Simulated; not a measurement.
Reaction (ligand exchange at the Sb–O bond): `C#C[O][SbH2]` + silanol → `[SiH3][O][SbH2]` + `C#CO`

Isolated molecules relaxed with PBE0-D4/def2-TZVP; ΔE leaves out vibrations. CCSD(T)/CBS is the MP2 limit (def2-TZVPP, def2-QZVPP) plus CCSD(T) − MP2 in def2-TZVPP, frozen cores. This one scheme is used for every species. Functionals use def2-TZVPP. Elements past krypton have def2 core potentials. For Sb outer-core shells are correlated without core-valence functions, which leaves a few kJ/mol of doubt a bond. One conformer a species, not always the lowest.

`C#C[O][SbH2]`:

Cartesian coordinates in Å:
```
C -1.830 -0.190 0.220
C -0.899 0.351 -0.316
O 0.082 0.939 -0.898
Sb 1.975 0.413 -0.437
H -2.666 -0.654 0.681
H 1.689 0.409 1.252
H 1.651 -1.267 -0.503
```

`O[SiH3]`:

```xyz
6

O    -0.048    1.194    0.463
Si   -0.012   -0.394    0.026
H     0.072    1.850   -0.224
H    -1.085   -0.719   -0.953
H    -0.220   -1.164    1.274
H     1.293   -0.766   -0.586
```

`[SiH3][O][SbH2]`:

Z-matrix (Å, degrees):
```
Si
O 1 1.633
H 1 1.493 2 110.9
H 1 1.488 2 110.7 3 120.0
H 1 1.486 2 109.1 3 -120.1
Sb 2 1.964 1 132.6 3 -18.8
H 6 1.714 2 93.4 1 150.3
H 6 1.716 2 94.6 1 -119.0
```

`C#CO`:

```xyz
5

C    -1.004    0.311   -0.365
C     0.108    0.131    0.041
O     1.325    0.012    0.485
H    -1.991    0.465   -0.726
H     1.561   -0.919    0.565
```

```json
{"species": "`C#C[O][SbH2]`", "r2SCAN0-D4 energy (Eh)": "-393.41282"}
{"species": "`O[SiH3]`", "r2SCAN0-D4 energy (Eh)": "-367.11759"}
{"species": "`[SiH3][O][SbH2]`", "r2SCAN0-D4 energy (Eh)": "-608.02790"}
{"species": "`C#CO`", "r2SCAN0-D4 energy (Eh)": "-152.49780"}
```

**Question.** Work out ΔE.

**Answer.** ΔE = (-608.02790) + (-152.49780) − (-393.41282) − (-367.11759) = 0.00471 Eh = +0.13 eV. CCSD(T)/CBS gives +0.11 eV.

Largest T1 diagnostic among the species: 0.015.

In def2-TZVPP, CCSD(T) changes the Hartree–Fock value by +0.04 eV (the triples alone add +0.01 eV) and MP2 changes it by +0.07 eV. At CCSD(T), def2-SVP lies −0.04 eV from the extrapolated value and def2-TZVPP +0.01 eV.

Wall times of runs on species here (5 to 8 atoms): PBE0-D4/def2-TZVPP single point (4 runs), 0.45 to 2.5 s each on 2 to 4 threads; CCSD(T)/def2-SVP single point (4 runs), 0.3 to 3.3 s each on 2 to 4 threads; MP2/def2-QZVPP single point (3 runs), 4.3 to 13 s each on 2 threads; PBE0-D4/def2-TZVP relaxation (4 runs), 3.5 to 77 s each on 2 to 4 threads; CCSD(T)/def2-TZVPP single point (4 runs), 2.7 to 73 s each on 2 to 4 threads; PBE0-D4/def2-TZVP vibrational analysis (4 runs), 10 to 90 s each on 2 to 4 threads. They ran on AMD EPYC 9B14 or Arm Neoverse V2 (where recorded). Some hosts were shared, and the program was a development build.
